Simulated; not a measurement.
Reactions of C7H16 (`CC(C)CC(C)C`).

Gas-phase electronic energies from the program, PBE0-D4/def2-TZVP geometries. CCSD(T)/CBS adds triple-zeta CCSD(T) − MP2 to the extrapolated MP2 energy (def2 sets, frozen cores). This one scheme is used for every species. DFT in def2-TZVPP. Elements past krypton have def2 core potentials. For Br, Ge, In, Sn outer-core shells are correlated without core-valence functions, which leaves a few kJ/mol of doubt a bond. Scalar relativity is left out up to krypton. One conformer a species, not always the lowest.

```csv
reaction,CCSD(T)/CBS(def2) (kJ/mol)
`CC(C)CC(C)C` + `[NH2][AlH][Cl]` → `CC(C)[NH][AlH][Cl]` + `CC(C)C`,28
`CC(C)CC(C)C` + H₂O → `CC(C)CO` + `CCC`,53
`CC(C)CC(C)C` + `CCS` → `CCSC(C)C` + `CC(C)C`,?
`CC(C)CC(C)C` + `[NH2][Ge]([Cl])([Cl])[Cl]` → `CC(C)[NH][Ge]([Cl])([Cl])[Cl]` + `CC(C)C`,17
`CC(C)CC(C)C` + `[OH][In]([OH])[Br]` → `C[O][In]([OH])[Br]` + `CCCC(C)C`,?
`CC(C)CC(C)C` + HCl → `CC(C)CCl` + `CCC`,20
`CC(C)CC(C)C` + `CC(C)(C)O` → `CC(C)COC(C)(C)C` + `CCC`,42
`CC(C)CC(C)C` + `C[Si]O` → `CC[Si]O` + `CCCC(C)C`,18
`CC(C)CC(C)C` + `[OH][Sn][Cl]` → `CC(C)[O][Sn][Cl]` + `CC(C)C`,23
`CC(C)CC(C)C` + `CB(F)F` → `CCB(F)F` + `CCCC(C)C`,?
```

Task: Fill in the missing values. (Best estimate.)

Result: The calculation gave: `CC(C)CC(C)C` + `CCS` → `CCSC(C)C` + `CC(C)C`: +1.6 kJ/mol; `CC(C)CC(C)C` + `[OH][In]([OH])[Br]` → `C[O][In]([OH])[Br]` + `CCCC(C)C`: +69.4 kJ/mol; `CC(C)CC(C)C` + `CB(F)F` → `CCB(F)F` + `CCCC(C)C`: +17.2 kJ/mol.

Largest T1 diagnostic: 0.017, for `[OH][Sn][Cl]`.

Wall times of runs on species here (2 to 27 atoms): PBE0-D4/def2-TZVPP single point (24 runs), 0.2 to 12 s each on 2 to 5 threads, plus one NVIDIA H100 GPU for 7 of the runs; PBE0-D4/def2-TZVP vibrational analysis (14 runs), 0.8 s to 6.7 min each on 2 to 5 threads, plus one NVIDIA H100 GPU for one of the runs. They ran on various AMD EPYC, Arm Neoverse and Intel Xeon processors (where recorded). Some hosts and some GPUs were shared, and the program was a development build.
